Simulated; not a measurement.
The flerovium ion Fl0.3+, 113.7 electrons, occupied as [Rn] 5f14 6d10 7s2 7p1.7 (fractional occupations, a model configuration). All-electron calculation, scalar-relativistic Kohn-Sham, PBE, spin-unpolarised, spherical densities, finite nucleus; Fermi nuclear charge, rms radius 6.1 fm (estimated from 0.836 A^(1/3) + 0.57 fm). Program: a radial shooting solver on a logarithmic mesh with Libxc functionals.

Unscreened Slater integrals over Kohn-Sham orbitals (hartree).

integral,value
"F0(7p,7p)",0.26126
"F2(7p,7p)",0.13889
"F0(7p,7s)",0.30960
"G1(7p,7s)",0.14151
"F0(7p,6d)",0.32582
"F2(7p,6d)",0.10368
"G1(7p,6d)",0.046473
"G3(7p,6d)",0.036322
"F0(7p,6p)",0.33550
"F2(7p,6p)",0.070885
"G0(7p,6p)",0.0099885
"G2(7p,6p)",0.013908
"F0(7s,7s)",0.41799
"F0(7s,6d)",0.47340
"G2(7s,6d)",0.16092
"F0(7s,6p)",0.50668
"G1(7s,6p)",0.060265
"F0(6d,6d)",0.58580
"F2(6d,6d)",0.31210
"F4(6d,6d)",0.20987
"F0(6d,6p)",0.66842
"F2(6d,6p)",0.33156
"G1(6d,6p)",0.37431
"G3(6d,6p)",0.23670
"F0(6p,6p)",0.81300
"F2(6p,6p)",0.44598

Derived for the open shells (J is the average intra-shell exchange parameter used in DFT+U). 7p: J = F2/5 = 0.02778 hartree.

The calculation behind this took 0.21 s on one thread (processor not recorded).
